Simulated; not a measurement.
Species: the thulium ion Tm53+. Configuration: [He] 2s2 2p5.75 3s2 3p4 3d0.25 (fractional occupations, a model configuration). Method: Dirac Kohn-Sham, BLYP, spin-unpolarised, spherical densities, finite nucleus; open shells fill j = l - 1/2 first; Fermi nuclear charge, rms radius 5.2256 fm; computed with a radial shooting solver on a logarithmic mesh with Libxc functionals.

Unscreened Slater integrals over Kohn-Sham orbitals (hartree). Large and small components are both included. Empty in this configuration: 3d5/2.

\begin{tabular}{lr}
integral & value \\ \hline
F0(3d3/2,3d3/2) & 5.2075 \\
F2(3d3/2,3d3/2) & 2.6909 \\
F0(3d3/2,3p3/2) & 4.7258 \\
F2(3d3/2,3p3/2) & 2.2261 \\
G1(3d3/2,3p3/2) & 2.2411 \\
G3(3d3/2,3p3/2) & 1.5271 \\
F0(3d3/2,3p1/2) & 4.8818 \\
G1(3d3/2,3p1/2) & 2.5175 \\
F0(3d3/2,3s1/2) & 4.7070 \\
G2(3d3/2,3s1/2) & 1.7713 \\
F0(3d3/2,3d5/2) & 5.1567 \\
F2(3d3/2,3d5/2) & 2.6740 \\
G2(3d3/2,3d5/2) & 2.6270 \\
G4(3d3/2,3d5/2) & 1.7034 \\
F0(3p3/2,3p3/2) & 4.4500 \\
F2(3p3/2,3p3/2) & 2.2171 \\
F0(3p3/2,3p1/2) & 4.5708 \\
G2(3p3/2,3p1/2) & 2.2260 \\
F0(3p3/2,3s1/2) & 4.4295 \\
G1(3p3/2,3s1/2) & 2.8570 \\
F0(3p3/2,3d5/2) & 4.6888 \\
F2(3p3/2,3d5/2) & 2.2343 \\
G1(3p3/2,3d5/2) & 2.2805 \\
G3(3p3/2,3d5/2) & 1.5547 \\
F0(3p1/2,3p1/2) & 4.7071 \\
F0(3p1/2,3s1/2) & 4.5470 \\
G1(3p1/2,3s1/2) & 2.8320 \\
F0(3p1/2,3d5/2) & 4.8406 \\
G3(3p1/2,3d5/2) & 1.6815 \\
F0(3s1/2,3s1/2) & 4.4199 \\
F0(3s1/2,3d5/2) & 4.6715 \\
G2(3s1/2,3d5/2) & 1.7975 \\
F0(3d5/2,3d5/2) & 5.1080 \\
F2(3d5/2,3d5/2) & 2.6596 \\
F4(3d5/2,3d5/2) & 1.7253 \\
\end{tabular}

Cost: the calculation behind this took 0.05 s of wall time on one thread (processor not recorded).
